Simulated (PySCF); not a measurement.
HClO (SMILES OCl), singlet, at a GFN2-xTB geometry; B3LYP/cc-pVTZ run with PySCF.

This input is right and runs as meant.

Here is a job for PySCF.
```python
from pyscf import gto, scf, dft

mol = gto.Mole()
mol.atom = '''
    O    -0.00874070    1.09829644    0.01643599
    H    -0.94458229    1.33506531    0.00439258
    Cl    0.05967693   -0.59537863   -0.00799297
'''
mol.basis = 'cc-pvtz'
mol.verbose = 4
mol.build()

mf = dft.RKS(mol)
mf.xc = 'b3lyp'
mf.kernel()
```

It converges to -536.02514 Eh.

Edit:
```diff
 mol.basis = 'cc-pvtz'
+mol.max_memory = 4
 mol.build()
```

Problem. What does the program do after this edit?

Solution. max_memory was typed in GB, but PySCF reads MB. The program accepts it and gives the same energy as the correct input, -536.02514 Eh, so here the slip does no harm.

Edit:
```diff
 '''
-mol.basis = 'cc-pvtz'
+mol.basis = 'cc-ptz'
 mol.build()
```

Problem. What happens when this is run?

Solution. The basis name is misspelt as cc-ptz. The program stops before any SCF cycle: `pyscf.lib.exceptions.BasisNotFoundError: cc-ptz`.

Edit:
```diff
 mol.atom = '''
-    O    -0.00874070    1.09829644    0.01643599
-    H    -0.94458229    1.33506531    0.00439258
-    Cl    0.05967693   -0.59537863   -0.00799297
+O    -0.01651753    2.07547948    0.03105952
+H    -1.78500183    2.52290779    0.00830077
+Cl    0.11277305   -1.12510255   -0.01510452
 '''
```

Problem. Predict the outcome of the edited job.

Solution. Coordinates in bohr were typed where the program reads ångström. The run ends without an error, but with the wrong result: -535.73326 Eh against -536.02514 Eh for the correct input (183.2 kcal/mol). Signs: nuclear repulsion 26.97 Eh in place of 50.97 Eh.

Edit:
```diff
 mol.basis = 'cc-pvtz'
+mol.charge = 1
 mol.build()
```

Problem. What does the program do after this edit?

Solution. The charge was typed as 1. The program stops before any SCF cycle: `RuntimeError: Electron number 25 and spin 0 are not consistent`.
